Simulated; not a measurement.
Species: Pa. Configuration: [Rn] 5f2 6d1 7s2. Calculated with a radial shooting solver on a logarithmic mesh with Libxc functionals: Dirac Kohn-Sham, PBEsol, spin-unpolarised, spherical densities, point nucleus; open shells are shared between the two j in proportion to 2j + 1.

Spin-orbit splittings of the eigenvalues, e(l+1/2) - e(l-1/2), with zeta = 2 splitting/(2l+1) and mean radii in bohr:

| shell | occ. | splitting (eV) | zeta (eV) | <r> j=l-1/2 | <r> j=l+1/2 |
|---|---|---|---|---|---|
| 2p | 6 | 3626 | 2417 | 0.04661 | 0.05670 |
| 3p | 6 | 832.9 | 555.3 | 0.1406 | 0.1588 |
| 3d | 10 | 169.9 | 67.97 | 0.1370 | 0.1424 |
| 4p | 6 | 216.0 | 144.0 | 0.3243 | 0.3606 |
| 4d | 10 | 39.82 | 15.93 | 0.3580 | 0.3689 |
| 4f | 14 | 10.27 | 2.933 | 0.3597 | 0.3652 |
| 5p | 6 | 50.37 | 33.58 | 0.7115 | 0.7910 |
| 5d | 10 | 7.419 | 2.968 | 0.8916 | 0.9201 |
| 5f | 2 | ? | ? | 1.591 | 1.659 |
| 6p | 6 | 8.189 | 5.460 | 1.696 | 1.937 |
| 6d | 1 | 0.4642 | 0.1857 | 3.211 | 3.423 |

Estimate the 5f splitting.

Answer. 0.6973 eV (zeta = 0.1992 eV).

Cost: the run behind this took 0.32 s of wall time on one thread (processor not recorded).
